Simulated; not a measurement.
Isolated molecules relaxed with PBE0-D4/def2-TZVP; ΔE leaves out vibrations. CCSD(T)/CBS is the MP2 limit (def2-TZVPP, def2-QZVPP) plus CCSD(T) − MP2 in def2-TZVPP, frozen cores. Functionals use def2-TZVPP. Each species was taken in one conformer, which may not be the lowest.

`BN([SiH3])[SiH3]` + `CCO` → `CC(O)[SiH3]` + `BN[SiH3]`  (formal exchange of groups at the Si–N bond)

| species | LC-ωPBE energy (Eh) |
| --- | --- |
| `BN([SiH3])[SiH3]` | -663.26580 |
| `CCO` | -155.01694 |
| `CC(O)[SiH3]` | -445.61989 |
| `BN[SiH3]` | -372.64163 |

Work out ΔE.

ΔE = (-445.61989) + (-372.64163) − (-663.26580) − (-155.01694) = 0.02122 Eh = +13.3 kcal/mol. CCSD(T)/CBS gives +14.7 kcal/mol.

What do rigid-rotor, harmonic-oscillator terms from PBE0-D4/def2-TZVP frequencies (298.15 K, 1 bar) make of the CCSD(T)/CBS value? (Best estimate.)

Computed: ΔZPE = -0.6 kcal/mol, ΔH = +14.2 kcal/mol, ΔS = -2 J/(mol·K), ΔG = +14.3 kcal/mol.

Largest T1 diagnostic among the species: 0.013.

From PBE to PBE0 (25 % exact exchange), in def2-TZVPP and without D4, ΔE moves by +1.2 kcal/mol. In def2-TZVPP, CCSD(T) changes the Hartree–Fock value by −1.9 kcal/mol (the triples alone add −0.2 kcal/mol) and MP2 changes it by −1.2 kcal/mol.

Wall-clock times of runs on species here (9 to 12 atoms): PBE0-D4/def2-TZVPP single point (4 runs), 1 to 4.5 s each; PBE0-D4/def2-TZVP vibrational analysis (4 runs), 32 s to 3.5 min each. They ran on 2 to 4 threads of various Arm Neoverse and Intel Xeon processors (where recorded). Some hosts were shared with other jobs. The program was a development build.
